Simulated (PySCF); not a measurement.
A species of formula C3H3IN2 has this rotational fingerprint, computed with PBE0-D3(BJ)/def2-SVP geometry optimisation, gas phase, def2 core potentials past Kr in PySCF 2.14.0:

| Property | Result |
| --- | --- |
| Rotational constants | A = 9425, B = 1014, C = 915.5 MHz |
| Dipole components | \|μa\| = 0.86 D, \|μb\| = 3.52 D, \|μc\| = 0.00 D |
| Inertial defect | 0.00 u·Å² |
| κ | -0.98 |

Problem. Which structure is it? (One computed conformer of each.)
A. `Ic1cn[nH]c1`
B. `Ic1ncc[nH]1`

Solution. B. It is Ic1ncc[nH]1, a near-prolate asymmetric top, point group Cs. The candidates at the same level (rigid rotor, commonest isotopes):

```json
{"SMILES": "Ic1cn[nH]c1", "A (MHz)": "9582", "B (MHz)": "951.6", "C (MHz)": "865.6", "μa (D)": "0.97", "μb (D)": "2.27", "μc (D)": "0.00", "Δ (u·Å²)": "0.00", "point group": "Cs", "rotor": "near-prolate asymmetric top"}
{"SMILES": "Ic1ncc[nH]1", "A (MHz)": "9425", "B (MHz)": "1014", "C (MHz)": "915.5", "μa (D)": "0.86", "μb (D)": "3.52", "μc (D)": "0.00", "Δ (u·Å²)": "0.00", "point group": "Cs", "rotor": "near-prolate asymmetric top"}
```

`Ic1cn[nH]c1` has B 6 % too low. In the right answer the mirror of this Cs structure is the ab plane, so μc vanishes by symmetry. No structure here is proved a minimum.

Of two timed runs behind this (PBE0-D3(BJ)/def2-SVP geometry optimisation; inputs of 9 atoms), the shorter needed 35 s of wall time and the longer 45 s, on one thread of Arm Neoverse V2 or Intel Xeon Platinum 8375C. The hosts were shared with other jobs.
